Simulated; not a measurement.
Computed with an electronic-structure code on PBE0-D4/def2-TZVP structures; ΔE is electronic, products minus reactants. CBS: MP2 limit from def2 TZ/QZ plus the TZ coupled-cluster correction, frozen cores. Functionals use def2-TZVPP. B3LYP here is the variant with VWN-RPA as its local correlation; programs differ in this. For Br outer-core shells are correlated without core-valence functions, which leaves a few kJ/mol of doubt a bond. Scalar relativity is left out up to krypton. One conformer a species, not always the lowest.

Reaction (redistribution): `[F][Al]([F])[SiH3]` + `COB(N)Br` → `NB(Br)O[SiH3]` + `[CH3][Al]([F])[F]`

`[F][Al]([F])[SiH3]`:

Z-matrix (Å, degrees):
```
Si
Al 1 2.431
H 1 1.488 2 109.6
H 1 1.486 2 111.0 3 -120.5
H 1 1.488 2 109.7 3 118.9
F 2 1.644 1 120.8 3 -59.9
F 2 1.643 1 122.2 3 120.1
```

`COB(N)Br`:

Cartesian coordinates in Å:
```
C 0.542 -1.350 -0.896
O 0.041 -0.669 0.235
B -0.211 0.657 0.276
N -0.704 1.247 1.440
Br 0.101 1.804 -1.276
H -0.134 -1.250 -1.748
H 1.525 -0.968 -1.182
H 0.629 -2.402 -0.628
H -0.883 0.706 2.268
H -0.905 2.226 1.512
```

`NB(Br)O[SiH3]`:

```xyz
10

N     0.445    0.911   -1.931
B    -0.062    0.124   -0.902
Br   -1.381   -1.252   -1.353
O     0.331    0.285    0.382
Si   -0.079   -0.473    1.795
H     0.166    0.806   -2.889
H     1.124    1.631   -1.755
H     0.720    0.187    2.853
H    -1.526   -0.304    2.073
H     0.262   -1.915    1.727
```

`[CH3][Al]([F])[F]`:

Cartesian coordinates in Å:
```
C -0.778 0.414 -0.210
Al 0.884 -0.455 0.229
F 0.922 -1.840 1.114
F 2.340 0.135 -0.253
H -0.619 1.316 -0.803
H -1.428 -0.260 -0.775
H -1.321 0.689 0.698
```

```tsv
level	ΔE (kJ/mol)	difference from CCSD(T)/CBS
PBE-D4	-159.2	27.0
PBE0-D4	-167.7	18.5
B3LYP-D4	-180.1	6.1
ωB97X-V	-175.8	10.4
ωB97M-V	-188.3	-2.1
B3LYP	-177.4	8.8
HF/def2-TZVPP	-190.6	-4.4
MP2/def2-TZVPP	-197.4	-11.2
CCSD/def2-TZVPP	-183.9	2.3
CCSD(T)/def2-TZVPP	-182.2	4.0
HF/def2-QZVPP	-192.3	-6.1
MP2/def2-QZVPP	-200.3	-14.1
SCS-MP2/def2-QZVPP	-195.6	-9.4
HF/CBS(def2)	-192.6	-6.4
MP2/CBS(def2)	-201.3	-15.1
CCSD/CBS(def2)	-187.9	-1.7
CCSD(T)/CBS	-186.2	0
```

Largest T1 diagnostic among the species: 0.014.

From PBE to PBE0 (25 % exact exchange), in def2-TZVPP and without D4, ΔE moves by −8.7 kJ/mol.

CCSD(T)/CBS has its own doubt, a few kJ/mol and more with outer-core shells, so smaller differences from it don't rank the levels.

Wall-clock times of runs on species here (7 to 10 atoms): PBE-D4/def2-TZVPP single point (4 runs), 1.7 to 4.1 s each on 2 to 4 threads; B3LYP-D4/def2-TZVPP single point (4 runs), 2.5 to 8 s each on 2 to 4 threads; wB97X-V/def2-TZVPP single point (4 runs), 5.5 to 11 s each on 2 to 4 threads; MP2/def2-QZVPP single point (4 runs), 3.5 to 38 s each on 2 to 4 threads, plus one NVIDIA H100 GPU for one of the runs; PBE0-D4/def2-TZVP relaxation (4 runs), 16 to 43 s each on 2 to 4 threads, plus one NVIDIA H100 GPU for one of the runs; PBE0-D4/def2-TZVP vibrational analysis (3 runs), 55 s to 3.4 min each on 2 to 4 threads. They ran on AMD EPYC 7R13 or Arm Neoverse V1 (where recorded). Some hosts and some GPUs were shared with other jobs. The program was a development build.
